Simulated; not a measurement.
**Nudged elastic band run: BBrClH2O, charge +1**

Input file:

```yaml
crystal:
  periodic: [false, false, false]
  atoms:
    - { symbol: O, position_ang: [-0.312387, 0.715644, 0.229848] }
    - { symbol: B, position_ang: [0.280541, -0.595394, -0.156057] }
    - { symbol: Cl, position_ang: [1.356663, -1.234142, 1.000761] }
    - { symbol: Br, position_ang: [-0.280064, -1.243637, -1.806428] }
    - { symbol: H, position_ang: [-0.947519, 1.19404, -0.344754] }
    - { symbol: H, position_ang: [-0.097234, 1.163479, 1.076629] }
total_charge: 1
basis:
  gaussian: { orbitals: def2-SVP }
hamiltonian:
  xc: b3lyp
  dispersion: d4
neb:
  order_check: false
  images: 1
  f_tol: 0.05
  max_iterations: 60
  initial_path: idpp
  climbing: true
  final_atoms:
    - { symbol: O, position_ang: [-0.31259034, 0.71542458, 0.22996051] }
    - { symbol: B, position_ang: [0.28046276, -0.59547039, -0.15632761] }
    - { symbol: Cl, position_ang: [1.35668608, -1.23412841, 1.00049117] }
    - { symbol: Br, position_ang: [-0.28004025, -1.24391741, -1.80646337] }
    - { symbol: H, position_ang: [-0.09684623, 1.16343356, 1.07644141] }
    - { symbol: H, position_ang: [-0.94767202, 1.19464807, -0.3441031] }
```

Launched with:

```bash
$ dft run input.yaml --threads 1 --pin off --max-ram 2048MiB --backend cpu --events-out ev --progress --plain --runs-dir out
```

Output, in part (warnings, iteration lines, the closing report on the highest movable image, with atoms numbered from 0):

```
NEB end point (image 0): max|allowed force component| = 7.572e-3 eV/Å (the criterion of neb.relax_end_points is 1.000e-2)
NEB end point (image 2): max|allowed force component| = 5.477e-3 eV/Å (the criterion of neb.relax_end_points is 1.000e-2)
NEB iter   1: max|band force component| = 1.254e0 eV/Å  barrier→ = 0.4675 eV  barrier← = 0.4675 eV  Δτ_max = 0.0478 Å  (78 SCF iters)
NEB iter   2: max|band force component| = 6.635e-1 eV/Å  barrier→ = 0.4185 eV  barrier← = 0.4185 eV  Δτ_max = 0.1643 Å  (31 SCF iters)
NEB iter   3: max|band force component| = 6.768e-1 eV/Å  barrier→ = 0.4375 eV  barrier← = 0.4375 eV  Δτ_max = 0.0863 Å  (30 SCF iters)
NEB iter   4: max|band force component| = 2.137e-1 eV/Å  barrier→ = 0.3827 eV  barrier← = 0.3827 eV  CI = image 1  Δτ_max = 0.0311 Å  (27 SCF iters)
NEB iter   5: max|band force component| = 4.018e-2 eV/Å  barrier→ = 0.3788 eV  barrier← = 0.3788 eV  CI = image 1  Δτ_max = 0.0000 Å  (58 SCF iters)
Total energy: -85306.10386493 eV, -3134.9414944823 hartree
Atom 0 at    -0.298706     0.739838     0.260840 Å, force    -0.029940     0.030981     0.035041 eV/Å
Atom 1 at     0.283521    -0.613075    -0.191572 Å, force     0.040187    -0.034659     0.002802 eV/Å
Atom 2 at     1.772759    -1.008581     0.527931 Å, force    -0.034438     0.012465    -0.013240 eV/Å
Atom 3 at    -0.737406    -1.545741    -1.425050 Å, force     0.000513     0.012633     0.010527 eV/Å
Atom 4 at    -0.114402     1.585919    -0.194270 Å, force     0.019513     0.010746    -0.031425 eV/Å
Atom 5 at    -0.905766     0.841630     1.022119 Å, force     0.004166    -0.032166    -0.003705 eV/Å
Dipole moment:    -0.250542     1.329912     0.653735 e Å
```

The forces met the threshold. The dihedral H5–O1–B2–Br4 jumps by 91° between images 1 and 2, so the path isn't resolved there. Another band between the same ends (9 images) ends at a top of the same energy, where a vibrational analysis finds 2 clearly imaginary modes. So few images can step over the top or miss a turn of the path. Limits of this set-up: the dipole of an ion depends on the origin.

Final band (atoms are numbered from 1 in the order of the input):

| image | path coordinate (Å) | energy (kcal/mol) | dihedral H5–O1–B2–Br4 (°) |
| --- | --- | --- | --- |
| 0 | 0.00 | 0.0 | 0 |
| 1 | 1.54 | 8.7 | -89 |
| 2 | 3.08 | 0.0 | -180 |

The run took 46 s on 1 thread of Arm Neoverse N1 (shared host), peak memory 0.19 GiB.
